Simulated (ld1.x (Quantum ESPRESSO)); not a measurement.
Pseudopotential generation for sulfur: TM, LDA (PZ), scalar-relativistic.

sulfur, norm-conserving Troullier–Martins (Kleinman–Bylander form), made with ld1.x (Quantum ESPRESSO) 7.5 (LDA (PZ), scalar-relativistic). Core [Ne], reference 3s2 3p4. Waves: 3s (bound): rc 1.20 bohr; 3p (bound): rc 1.35 bohr; 3d channel at 0.05 Ry: rc 1.15 bohr. Local part: the d channel. Core correction: none.

All-electron outer shells of the reference configuration (LDA (PZ), scalar-relativistic, ld1.x):

```json
{"shell": "2s", "level (eV)": "-210.79", "outermost node (bohr)": "0.13", "outermost maximum (bohr)": "0.39"}
{"shell": "2p", "level (eV)": "-156.52", "outermost node (bohr)": "–", "outermost maximum (bohr)": "0.33"}
{"shell": "3s", "level (eV)": "-17.28", "outermost node (bohr)": "0.60", "outermost maximum (bohr)": "1.40"}
{"shell": "3p", "level (eV)": "-7.11", "outermost node (bohr)": "0.58", "outermost maximum (bohr)": "1.59"}
```

Problem. Estimate the cutoffs (Ry, on a coarse ladder) from which the occupation-weighted sum of valence levels, in a spherical-Bessel basis at the reference potential, stays within 10 and 1 mRy of its value at 400 Ry.

Solution. 30 Ry and 110 Ry.

Problem. Does the potential have ghost states?

Solution. Ghost state, extra bound levels that the all-electron valence spectrum of the same l lacks: s at -17.5 eV. A true bound ghost makes a file unfit for plane-wave use.

Problem. Which valence shell sets the plane-wave cutoff?

Solution. 3s: its level needs 90 Ry to come within 1 mRy, against 21 Ry for 3p.

Its largest configuration-test error is +12 meV (3s0 3p6). 8 of 9 tests not solved or not reliable. Not counted: 3s2 3p4 (spin-polarised) (solver errors, printed error -234 eV); 3s2 3p3.5 (solver errors, printed error -171 eV); 3s2 3p3 (solver errors, printed error -141 eV); 5 more.

The calculation behind this needed 3.3 s on one thread (processor not recorded).
